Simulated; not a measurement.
Input:

Input:
```yaml
crystal:
  periodic: [false, false, false]
  atoms:
    - {symbol: Mg, position_ang: [-0.00000000, -0.00000000, -0.73136473]}
    - {symbol: O, position_ang: [0.00000000, 0.00000000, 1.09704709]}
basis:
  gaussian:
    orbitals: def2-TZVP
hamiltonian:
  xc: {name: PBE0}
total_charge: 1
magnetization: {spin_polarized: true, initial_magnetization: 1}
relax: {f_tol: 0.003, max_steps: 100}
```

Task: Which total energy does the run end on?

Result: -274.77937 Eh (PBE0/def2-TZVP). The basis has 63 functions.
